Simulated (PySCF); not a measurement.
```xyz
9

C     -0.6198    -0.7392     0.0482
Si    -0.2549     1.0758     0.0307
C      0.8849    -0.3790    -0.0802
H     -0.9199    -1.2127     0.9758
H     -1.0766    -1.1991    -0.8204
H     -0.5466     1.8609    -1.1809
H     -0.3312     1.8413     1.2869
H      1.5106    -0.6313     0.7680
H      1.3535    -0.6167    -1.0281
```

Charge 0, multiplicity 1.

Problem. Give the Mulliken and meta-Löwdin atomic charges from B3LYP-D3(BJ)/def2-TZVP run with PySCF.

Solution. 
```
atom  Mulliken (e)  meta-Löwdin (e)
----  ------------  ---------------
C1           -0.31            -0.44
Si2           0.24             0.55
C3           -0.31            -0.44
H4            0.11             0.13
H5            0.11             0.13
H6           -0.04            -0.09
H7           -0.04            -0.09
H8            0.11             0.13
H9            0.11             0.13
```
